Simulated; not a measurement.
The numbers below are computed, except where a source is named.
Problem. Level of theory: scalar-relativistic Kohn-Sham, LB94 model potential, spin-polarised, spherical densities, finite nucleus; open shells are filled with parallel spins first (spin-orbit coupling, left out, can overturn this in heavy ions); Fermi nuclear charge, rms radius of each element as measured or else 0.836 A^(1/3) + 0.57 fm (a radial shooting solver on a logarithmic mesh with Libxc functionals). Response by self-consistent Sternheimer equations with the Hartree and adiabatic LDA kernel, the relativistic mass of each level held fixed and spin-orbit coupling left out. For heavy and open-shell atoms this level of theory can miss by tens of per cent. Rank Pd+, O, Db+, Rb+, Sc, Ho+, Cd+, He, Cr (NIST ground configurations) by static dipole polarisability, largest first.

Solution. Sc 96.58, Cr 50.72, Ho+ 49.66, Db+ 33.92, Cd+ 17.83, Pd+ 10.63, Rb+ 9.321, O 5.004, He 1.390 bohr^3.

Run times: 9 timed runs behind this took 0.19 to 4.5 s of wall time each (median 1.6 s), on one thread (processor not recorded).
